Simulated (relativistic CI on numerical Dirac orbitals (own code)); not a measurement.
**What each ingredient does to the levels of Bh37+**

Base calculation: Dirac-Coulomb-Breit CI, separate exchange-only KLI orbitals for each configuration, model QED (radiative potential, 1s self-energy scaled to tabulated hydrogen-like ionisation energies), unscaled Slater integrals.

Configuration list (outside the closed core [Kr] 4d10 4f14): 5s²5p⁶5d², 5s²5p⁶5d5f, 5s²5p⁵5d³, 5s²5p⁶5d5g, 5s²5p⁶5d6s, 5s²5p⁵5d²5f, 5s5p⁶5d³, 5s²5p⁶5f6s, 5s²5p⁶5d6p, 5s²5p⁵5d²5g, 5s5p⁶5d²5f, 5s²5p⁶5f5g, 5s²5p⁶6s6p, 5s²5p⁶5d6d, 5s²5p⁵5d²6s, 5s5p⁶5d²5g, 5s²5p⁶5g6p, 5s²5p⁶5d6f, 5s²5p⁵5d²6p, 5s²5p⁶5d7s, 5s²5p⁶5f², 5s²5p⁵5f³, 5s²5p⁶5g², 5s²5p⁵5f5g², 5s²5p⁶6s², 5s²5p⁵5f6s², 5p⁶5d⁴, 5p⁵5d⁵, 5p⁵5d⁴5f, 5s²5p⁶5f6p, 5s²5p⁵5f²6p, 5s²5p⁶5g6s, 5s²5p⁵5f5g6s, 5s²5p⁶6p², 5s²5p⁵5f6p². Double excitations out of closed p, d and f shells are left out; levels of such configurations are missing from the list, as are those of other unlisted configurations, and high levels can miss mixing partners. These lack a partner that the ground configuration has and come out too high: 5s²5p⁵5d²5g, 5s5p⁶5d²5f, 5s²5p⁵5d²6s, 5s5p⁶5d²5g, 5s²5p⁵5d²6p.

The lowest level and the first level of each name with at least 55 % of one term (blank where a level has no safe partner in the second run):

```json
{"Level": "5s²5p⁶5d² ³F2", "Base (cm⁻¹)": "0", "Shift (cm⁻¹)": "0"}
{"Level": "5s²5p⁶5d² ³P0", "Base (cm⁻¹)": "56240", "Shift (cm⁻¹)": "-5"}
{"Level": "5s²5p⁶5d² ³F3", "Base (cm⁻¹)": "240076", "Shift (cm⁻¹)": "-488"}
{"Level": "5s²5p⁶5d² ³P1", "Base (cm⁻¹)": "273589", "Shift (cm⁻¹)": "-483"}
{"Level": "5s²5p⁶5d² ¹G4", "Base (cm⁻¹)": "274924", "Shift (cm⁻¹)": "-489"}
{"Level": "5s²5p⁶5d² ³F4", "Base (cm⁻¹)": "500371", "Shift (cm⁻¹)": "-973"}
{"Level": "5s²5p⁶5d² ¹S0", "Base (cm⁻¹)": "581535", "Shift (cm⁻¹)": "-970"}
{"Level": "5s²5p⁵5d³ ³P°1", "Base (cm⁻¹)": "1714262", "Shift (cm⁻¹)": "+2041"}
{"Level": "5s²5p⁵5d³ ³I°7", "Base (cm⁻¹)": "1720212", "Shift (cm⁻¹)": "+2051"}
{"Level": "5s²5p⁶5d5f ³H°4", "Base (cm⁻¹)": "1753999", "Shift (cm⁻¹)": "+391"}
```

At this charge energies of transitions that change n are usually good to better than 1 %, and those within a shell (Δn = 0) to a few per cent. Terms inside the open d or f shell come out 10 to 20 % too wide with unscaled integrals.

Problem. One thing was changed in a second run, which moved the levels as shown. Which?
A. configuration mixing switched off
B. Breit term removed
C. one mean potential for all configurations
D. QED terms removed

Solution. D. QED terms removed. QED shifts follow the density of s (and p1/2) electrons at the nucleus, so configurations move by their count of such electrons; where none moves, the smaller shifts of p3/2 electrons and of j = l + 1/2 against j = l − 1/2 set the pattern.

LS names give the leading component of a level, which can be under half, so a name can repeat, a term be missing and a line seem to break the LS rules.

Of two timed runs behind this, the shorter took 7.3 s of wall time and the longer 9.6 s, on one thread of Arm Neoverse V2. The hosts were shared, so the times are rough.
